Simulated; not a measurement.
All-electron atom: Ra II in [Rn] 7s1.

Calculated with a radial shooting solver on a logarithmic mesh with Libxc functionals: Dirac Kohn-Sham, PBE, spin-unpolarised, spherical densities, point nucleus; speed of light set to 13703.6 atomic units (100 times the physical value, a model run).

Energy parts (eV):
| part | energy |
|---|---|
| total | -628532.64 |
| kinetic | 628407.99 |
| electron-nucleus | -1491609.80 |
| Hartree | 245692.51 |
| exchange-correlation | -11023.32 |

Orbitals (lengths in bohr, moments of r in powers of bohr; <r^-3> diverges for s and p1/2; r(90%) holds 90 % of the orbital's charge):
| orbital | occ. | eigenvalue (eV) | <r^2> | <r^-3> | r(90%) | <1/r> | small-component weight |
|---|---|---|---|---|---|---|---|
| 1s1/2 | 2 | -91568.32 | 0.0003947 | - | 0.0305 | 87.45 | 1.02e-05 |
| 2s1/2 | 2 | -15716.84 | 0.006084 | - | 0.110 | 20.69 | 2.28e-06 |
| 2p1/2 | 2 | -15179.59 | 0.004473 | - | 0.0980 | 20.73 | 2.29e-06 |
| 2p3/2 | 4 | -15179.36 | 0.004473 | 24480 | 0.0980 | 20.73 | 2.29e-06 |
| 3s1/2 | 2 | -3888.238 | 0.03695 | - | 0.262 | 8.109 | 7.84e-07 |
| 3p1/2 | 2 | -3628.333 | 0.03379 | - | 0.254 | 8.071 | 7.80e-07 |
| 3p3/2 | 4 | -3628.282 | 0.03379 | 5479 | 0.254 | 8.070 | 7.80e-07 |
| 3d3/2 | 4 | -3142.943 | 0.02570 | 991.2 | 0.229 | 8.016 | 7.72e-07 |
| 3d5/2 | 6 | -3142.929 | 0.02570 | 991.2 | 0.229 | 8.016 | 7.72e-07 |
| 4s1/2 | 2 | -946.1041 | 0.1693 | - | 0.553 | 3.633 | 2.74e-07 |
| 4p1/2 | 2 | -828.4213 | 0.1710 | - | 0.560 | 3.553 | 2.65e-07 |
| 4p3/2 | 4 | -828.4085 | 0.1710 | 1376 | 0.560 | 3.553 | 2.65e-07 |
| 4d3/2 | 4 | -609.7890 | 0.1724 | 226.1 | 0.572 | 3.393 | 2.46e-07 |
| 4d5/2 | 6 | -609.7859 | 0.1724 | 226.1 | 0.572 | 3.393 | 2.46e-07 |
| 4f5/2 | 6 | -309.2230 | 0.1701 | 55.90 | 0.592 | 3.131 | 2.13e-07 |
| 4f7/2 | 8 | -309.2221 | 0.1701 | 55.90 | 0.592 | 3.131 | 2.13e-07 |
| 5s1/2 | 2 | -199.7256 | 0.7517 | - | 1.16 | 1.640 | 8.18e-08 |
| 5p1/2 | 2 | -156.2965 | 0.8342 | - | 1.23 | 1.546 | 7.40e-08 |
| 5p3/2 | 4 | -156.2936 | 0.8342 | 303.0 | 1.23 | 1.546 | 7.40e-08 |
| 5d3/2 | 4 | -81.9410 | 1.102 | 39.58 | 1.44 | 1.332 | 5.67e-08 |
| 5d5/2 | 6 | -81.9404 | 1.102 | 39.58 | 1.44 | 1.332 | 5.67e-08 |
| 6s1/2 | 2 | -33.6564 | 3.934 | - | 2.67 | 0.6830 | 1.76e-08 |
| 6p1/2 | 2 | -22.3342 | 5.116 | - | 3.08 | 0.5969 | 1.35e-08 |
| 6p3/2 | 4 | -22.3338 | 5.116 | 44.92 | 3.08 | 0.5969 | 1.35e-08 |
| 6d3/2 | 0 | -7.3393 | 12.34 | 2.982 | 4.98 | 0.3894 | 5.71e-09 |
| 6d5/2 | 0 | -7.3392 | 12.34 | 2.982 | 4.98 | 0.3894 | 5.71e-09 |
| 7s1/2 | 1 | -6.9708 | 25.01 | - | 6.77 | 0.2622 | 2.82e-09 |
| 7p1/2 | 0 | -4.8309 | 36.50 | - | 8.19 | 0.2156 | 1.91e-09 |
| 7p3/2 | 0 | -4.8308 | 36.51 | 5.266 | 8.19 | 0.2156 | 1.91e-09 |

The highest occupied level is 7s1/2 at -6.971 eV. The configuration is held as typed, so some empty levels lie below it. The density falls to 0.001 e/bohr^3 at r = 4.89 bohr.

Timing: the run behind this took 0.28 s of wall time on one thread (processor not recorded).
